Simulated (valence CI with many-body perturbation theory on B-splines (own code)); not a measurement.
**Bh³⁶⁺ in brief**

Level of theory: valence CI with perturbative core correlation (CI+MBPT): three valence electrons over a frozen Dirac-Fock core [Xe] 4f14, radial functions for each j: 7 s, 7 p, 8 d, 6 f, 4 g, 1 h, with the one-electron correlation potential Σ1 (screened to all orders), the two-electron term Σ2, the three-electron term Σ3, Breit, model QED; selected single and double excitations, second order for the rest, scaled by the run's own slope (own B-spline code, finite nucleus).

No measured spectrum was set against this ion. As an estimate, large intervals hold to a few tenths of a per cent, small ones and those within an open d or f shell to about a per cent. The list stops below the first excitations out of the core.

Levels are named by their leading jj configuration (3d3/2^4 stands for four electrons in 3d with j = 3/2), which in mixed levels can hold well under half, so a name can repeat and another be missing.

Rates and lifetimes use the calculated energies. Strong lines usually hold to 10 to 20 %, long lifetimes can be off by a factor of two.

(1) What is the ground level?

(2) Name the longest-lived excited levels whose lifetime is computed, and their main decay.

(3) How well does LS coupling describe the low levels?

(4) What is the ionisation energy?

## Answers

(1) (5d3/2^3) J=3/2, composition 41 % 5d³ ²D + 41 % 5d³ ⁴F + 12 % 5d³ ²P, g = 0.748.

(2) (5d3/2^2 5d5/2) J=9/2 at 250080 cm⁻¹ lives 9020 s, mostly by E2 to (5d3/2^2 5d5/2) J=5/2.

(3) Among the lowest 19 levels the leading LS term, summed over configurations, holds 57 % on average. For single configurations the figures are 57 % in LS and 99 % in jj coupling. Terms mix most in the J = 3/2 level at 236680 cm⁻¹, where the leading one holds 38 %.

(4) 1238.7 eV; NIST lists 1237 ± 5 eV (theoretical).

Run time: the calculation behind this took 59 s of wall time on one thread of Intel Xeon at 2.3 GHz. The host was shared with other jobs.
